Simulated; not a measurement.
Values are calculated unless marked as measured or tabulated.
Es+, configuration [Rn] 5f9 6d2 7s1 (not the ground configuration).

Code: a radial shooting solver on a logarithmic mesh with Libxc functionals. Model: scalar-relativistic Kohn-Sham, BLYP, spin-polarised, spherical densities, point nucleus; open shells are filled with parallel spins first (spin-orbit coupling, left out, can overturn this in heavy ions).

Energy parts (hartree):
| part | energy |
|---|---|
| total | -33831.7952 |
| kinetic | 41335.7807 |
| electron-nucleus | -87017.8938 |
| Hartree | 12391.5916 |
| exchange-correlation | -541.2737 |

Orbitals (lengths in bohr, moments of r in powers of bohr; <r^-3> diverges for s and p1/2; r(90%) holds 90 % of the orbital's charge):
| orbital | occ. | eigenvalue (hartree) | <r^-3> | r(90%) | <r^4> | <r> |
|---|---|---|---|---|---|---|
| 1s up | 1 | -5123.001 | - | 0.0227 | 1.300e-07 | 0.01216 |
| 1s down | 1 | -5123.001 | - | 0.0227 | 1.300e-07 | 0.01216 |
| 2s up | 1 | -986.3193 | - | 0.0801 | 0.00001715 | 0.05104 |
| 2s down | 1 | -986.3169 | - | 0.0801 | 0.00001715 | 0.05104 |
| 2p up | 3 | -794.5469 | 65440 | 0.0799 | 0.00001707 | 0.04873 |
| 2p down | 3 | -794.5447 | 65440 | 0.0799 | 0.00001707 | 0.04873 |
| 3s up | 1 | -255.1946 | - | 0.194 | 0.0006040 | 0.1320 |
| 3s down | 1 | -255.1672 | - | 0.194 | 0.0006039 | 0.1320 |
| 3p up | 3 | -202.9284 | 16350 | 0.207 | 0.0007703 | 0.1382 |
| 3p down | 3 | -202.8992 | 16350 | 0.207 | 0.0007702 | 0.1382 |
| 3d up | 5 | -163.0507 | 1685 | 0.195 | 0.0006016 | 0.1262 |
| 3d down | 5 | -163.0270 | 1686 | 0.195 | 0.0006014 | 0.1262 |
| 4s up | 1 | -68.16575 | - | 0.405 | 0.01176 | 0.2837 |
| 4s down | 1 | -68.14714 | - | 0.405 | 0.01176 | 0.2837 |
| 4p up | 3 | -51.16980 | 4469 | 0.446 | 0.01711 | 0.3093 |
| 4p down | 3 | -51.15426 | 4467 | 0.446 | 0.01710 | 0.3093 |
| 4d up | 5 | -35.98600 | 426.0 | 0.472 | 0.02105 | 0.3198 |
| 4d down | 5 | -35.96850 | 425.9 | 0.471 | 0.02102 | 0.3197 |
| 4f up | 7 | -20.53660 | 98.01 | 0.476 | 0.02166 | 0.3101 |
| 4f down | 7 | -20.50949 | 98.00 | 0.476 | 0.02159 | 0.3100 |
| 5s up | 1 | -16.11645 | - | 0.813 | 0.1931 | 0.5771 |
| 5s down | 1 | -16.03186 | - | 0.811 | 0.1918 | 0.5761 |
| 5p up | 3 | -10.69107 | 1145 | 0.929 | 0.3273 | 0.6544 |
| 5p down | 3 | -10.58462 | 1153 | 0.927 | 0.3252 | 0.6531 |
| 5d up | 5 | -5.51120 | 91.96 | 1.09 | 0.6238 | 0.7547 |
| 5d down | 5 | -5.38963 | 92.57 | 1.09 | 0.6219 | 0.7535 |
| 6s up | 1 | -2.69971 | - | 1.77 | 4.348 | 1.249 |
| 6s down | 1 | -2.58886 | - | 1.78 | 4.436 | 1.255 |
| 6p up | 3 | -1.38632 | 187.0 | 2.26 | 11.42 | 1.565 |
| 6p down | 3 | -1.29400 | 182.3 | 2.28 | 11.84 | 1.577 |
| 5f up | 7 | -0.77303 | 11.64 | 1.68 | 3.812 | 1.067 |
| 5f down | 2 | -0.65116 | 11.54 | 1.71 | 4.167 | 1.079 |
| 7s up | 1 | -0.42255 | - | 4.65 | 202.8 | 3.235 |
| 7s down | 0 | -0.36823 | - | 4.84 | 236.8 | 3.342 |
| 6d up | 2 | -0.34423 | 6.365 | 3.93 | 102.9 | 2.557 |
| 6d down | 0 | -0.27907 | 5.778 | 4.17 | 131.2 | 2.673 |

The highest occupied level is 6d up at -9.367 eV. The configuration is held as typed, so some empty levels lie below it. Summed over all electrons, <r^2> = 73.62 bohr^2, which gives a Langevin (diamagnetic) susceptibility term of -58.3 x 10^-6 cm^3/mol. The density falls to 0.001 e/bohr^3 at r = 4.55 bohr. Spin moment in Bohr magnetons: 8.

Cost: the calculation behind this took 0.55 s of wall time on one thread (processor not recorded).
